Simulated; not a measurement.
Q: These are the eigenvalues of the occupied orbitals of an atom or ion with whole-number occupations (hartree). All-electron calculation, scalar-relativistic Kohn-Sham, PBE, spin-polarised, spherical densities, finite nucleus; Fermi nuclear charge, rms radius of each element as measured or else 0.836 A^(1/3) + 0.57 fm. Program: a radial shooting solver on a logarithmic mesh with Libxc functionals.

| orbital | eigenvalue |
|---|---|
| 1s up | -5373.358 |
| 1s down | -5373.357 |
| 2s up | -1042.809 |
| 2s down | -1042.809 |
| 2p up | -834.3517 |
| 2p down | -834.3513 |
| 3s up | -271.0252 |
| 3s down | -271.0198 |
| 3p up | -214.3579 |
| 3p down | -214.3522 |
| 3d up | -172.0997 |
| 3d down | -172.0951 |
| 4s up | -72.75631 |
| 4s down | -72.75277 |
| 4p up | -54.31862 |
| 4p down | -54.31566 |
| 4d up | -38.21398 |
| 4d down | -38.21063 |
| 4f up | -22.03271 |
| 4f down | -22.02748 |
| 5s up | -16.92927 |
| 5s down | -16.91362 |
| 5p up | -11.00201 |
| 5p down | -10.98223 |
| 5d up | -5.46594 |
| 5d down | -5.44318 |
| 6s up | -2.53188 |
| 6s down | -2.51126 |
| 6p up | -1.19225 |
| 6p down | -1.17342 |
| 5f up | -0.46365 |
| 5f down | -0.44046 |
| 7s up | -0.36770 |

Which element is it, and in what charge state? The configuration may be excited. Open shells, if any, are filled with parallel spins first.

A: Z = 101, mendelevium, charge +1: Md+ in [Rn] 5f13 7s1. The list shows which subshells hold electrons but not how many an open one holds; the 1s level, -5373.4 hartree, gives Z - s = 103.7 by -(Z - s)^2/2, which with screening and relativity narrows Z to a few neighbours, and the depths of the outer levels then fix element, charge and occupations together.

Cost: the run behind this took 0.31 s of wall time on one thread (processor not recorded).
